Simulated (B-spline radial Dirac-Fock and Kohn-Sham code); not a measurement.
# Binding energies of Sg at several levels of theory

System: the Sg atom, configuration 1s2 2s2 2p6 3s2 3p6 3d10 4s2 4p6 4d10 4f14 5s2 5p6 5d10 5f14 6s2 6p6 6d5 7s1 (an excited configuration).

The density-functional columns are spherical, spin-unpolarised Dirac-Kohn-Sham results without Breit or QED terms: −ε is minus the orbital energy of the initial state and ΔSCF the difference of two total energies. The reference in the last column comes from Dirac-Fock (average of configuration) total-energy differences with a finite nucleus, the Breit interaction including its frequency dependence, and self-energy and vacuum-polarisation corrections. All numbers are from a radial finite-basis atomic code, in eV; a selection of levels is shown. The Kohn-Sham columns are given as differences from the reference. For the 1s level of heavy atoms much of the gap between ΔSCF and the reference is the Breit and QED part, -1228.7 eV here; for other levels the error of the functional can be larger.

```csv
level,LDA −ε − DF,LDA ΔSCF − DF,Dirac-Fock
1s,+258.2,+1249.8,164740.3
2s,-173.8,+19.1,32822.7
2p1/2,-62.9,+199.0,31790.4
2p3/2,-156.0,+22.6,23921.3
3s,-131.1,-75.4,8732.3
3p1/2,-97.2,-35.3,8255.9
3p3/2,-105.7,-57.2,6364.0
3d3/2,-79.0,-19.0,5639.8
3d5/2,-84.1,-28.1,5298.2
4s,-79.4,-57.0,2449.4
4p1/2,-65.7,-42.8,2223.8
4p3/2,-64.2,-45.0,1693.0
4d3/2,-47.8,-28.0,1343.5
4d5/2,-47.5,-28.5,1252.9
4f5/2,-25.3,-4.5,791.9
4f7/2,-25.9,-5.6,766.6
5s,-32.3,-21.9,606.2
5p1/2,-25.9,-15.7,508.3
5p3/2,-29.0,-20.0,366.2
5d3/2,-18.8,-10.3,222.3
5d5/2,-18.8,-10.6,201.2
5f5/2,-4.6,+2.4,34.86
5f7/2,-4.7,+2.2,31.24
6p1/2,-6.0,-0.4,65.34
6p3/2,-5.2,-0.3,39.54
6d,-1.8,+1.9,5.23
7s,-1.3,+1.9,8.08
```

Values without a named source are computed, but for edge energies of neutral atoms, which are taken from tables.
